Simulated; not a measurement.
One change: `CO[SiH2]CO` becomes `OC[SiH2]S`.

PBE0-D4/def2-TZVP geometries, multiplicity 1. Each molecule was computed in one conformer, which needn't be the lowest.

```csv
property,`CO[SiH2]CO`
HOMO–LUMO gap (PBE/def2-TZVPP) / eV,5.33
size of the dipole moment (B3LYP/def2-TZVPP) / D,2.14
LUMO energy (PBE0/def2-TZVPP) / eV,0.27
LUMO energy (B3LYP/def2-TZVPP) / eV,0.02
zero-point energy (PBE0-D4/def2-TZVP) / kJ/mol,266.9
"ideal-gas entropy at 298 K and 1 bar (rigid rotor, harmonic PBE0-D4/def2-TZVP) / J/(mol·K)",365
```

Problem. What does the change do to each property? (An estimate is asked.)

Solution. The program gave:
```csv
property,`OC[SiH2]S`,shift
HOMO–LUMO gap (PBE/def2-TZVPP) / eV,5.45,0.12
size of the dipole moment (B3LYP/def2-TZVPP) / D,2.60,0.46
LUMO energy (PBE0/def2-TZVPP) / eV,0.31,0.04
LUMO energy (B3LYP/def2-TZVPP) / eV,0.02,0.00
zero-point energy (PBE0-D4/def2-TZVP) / kJ/mol,180.1,-86.8
"ideal-gas entropy at 298 K and 1 bar (rigid rotor, harmonic PBE0-D4/def2-TZVP) / J/(mol·K)",338,-27
```

The zero-point energy changes by -86.8 kJ/mol with -9 modes. Dipoles are sizes alone; their direction can turn. Modes under 60 cm⁻¹, often nearly free rotors, make the harmonic entropy too high.

Positive LUMOs are unbound, so they and the gaps depend on the basis.

B3LYP here is the variant with VWN-RPA as its local correlation; programs differ in this.

Wall times of runs on species here (10 to 13 atoms): PBE0-D4/def2-TZVPP single point (2 runs), 2.2 to 2.7 s each; PBE0-D4/def2-TZVP relaxation (2 runs), 25 to 37 s each; PBE0-D4/def2-TZVP vibrational analysis (2 runs), 94 s to 2.6 min each. They ran on 4 threads of Arm Neoverse V2 (where recorded). Some hosts were shared, so the times are rough. The program was a development build.
